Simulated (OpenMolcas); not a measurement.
## Ti2+: ligand-field states by method

Ti2+ with 6 ligands (cyanide (C-bound)) in octahedral coordination (Oh) at 2.17 Å. A charge of +0.667 e stands 3.2 Å behind each ligand. Ligand basis ANO-RCC-VDZP.

| Item | Value |
| --- | --- |
| Program | OpenMolcas 26.06 |
| Basis | ANO-RCC-VTZP [6s5p3d2f1g] |
| Scalar Hamiltonian | DKH2, point nucleus |
| Active space | 2 electrons in 5 orbitals (3d) |
| State averaging | 2S+1 = 3 even, 10 roots; 2S+1 = 1 even, 15 roots |
| Spin-orbit coupling | state interaction with AMFI integrals over the reference wave functions |

I. CASSCF
II. SS-CASPT2, IPEA 0.25 Eh, imaginary shift 0.1 Eh (closed shells correlated: 3s 3p and the ligand valence shells)

Spin-free states (labels of O, the rotations of Oh) in cm-1, each column counted from its own energy of the first state listed:

```csv
State,Degeneracy,I,II
3T1,3,0,0
1T2,3,7921,3950
1E,2,8446,4580
1A1,1,18013,10270
3T2,3,23437,28510
3T1,3,32097,34650
2S+1 = 1,3,33166,33330
2S+1 = 1,3,36009,36290
3A2,1,51197,58460
1E,2,64202,67340
1A1,1,77577,76790
```

From I to II, I's first state of the same spin (3T2) moves from 23437 to 28510 cm-1, by about +5100 cm-1.

From I to II, I's first state of another spin (1T2) moves from 7921 to 3950 cm-1, by about -4000 cm-1.

I: A least-squares ligand-field fit to the states below 45000 cm-1, each weighted by its degeneracy and with a free common offset, gives 10Dq = 25349 cm-1, B = 670 cm-1 and C = 1932 cm-1 (C/B = 2.88), with an rms deviation of 276 cm-1. 

χT at 300 K: I 1.11, II 1.10 cm3 K/mol.

Roots that are degenerate in the reference are averaged as groups; the widest CASPT2 spread within a group is 1300 cm-1 (the 3-fold group of multiplicity 1 near 33300 cm-1 above the lowest state of its run, II). Shifts and gaps below about the spread of the groups concerned are not significant. Over all roots computed the reference weight is 0.55 to 0.57 in II; a low but even weight reflects the number of correlated electrons. An orbital triplet at a regular site is open to Jahn-Teller coupling, which can distort the site and quench the lowest spin-orbit gaps and is left out. The least metal-like active orbital is 81 % on the metal (Löwdin) and no ligand orbital is active, so the numbers are rough. Ligand-to-metal charge-transfer states are missing. With cyanide B can be far above the real value. With no ligand orbital active B as a rule stays too high, so bands that hang on it stand too high and its fall with covalency is understated. No π* orbital is active, which lowers the field, and the bond length is a model value, so 10Dq can be off either way by tens of per cent, and charge-transfer states below the high d-d states are missing. Without dynamic correlation the repulsion within the d shell is too large (B by tens of per cent), so at a given field states of lower spin stand too high (holds for I). With one d shell and no ligand orbital active, 10Dq can be off by tens of per cent for divalent 3d ions, low with halides held by bare charges and at times high in hosts (holds for II). The distance lies 3 % under the 2.24 Å that this model takes as the normal distance (a Shannon-type radius plus a fixed donor radius); by an R⁻⁵ law this alone changes a d-shell field by about +17 %. No measured value stands beside these numbers; the geometry is a model, was not optimised and need not be the one that this ion takes.

Run times: of two timed runs behind this (inputs of 13 atoms), the shorter took 73 s of wall time and the longer 6.9 min, on one thread of Arm Neoverse V1. Launch command: `OMP_NUM_THREADS=1 MOLCAS_MEM=2457 MOLCAS_PROJECT=a pymolcas a.inp > a.log`. The machines were shared with other jobs.
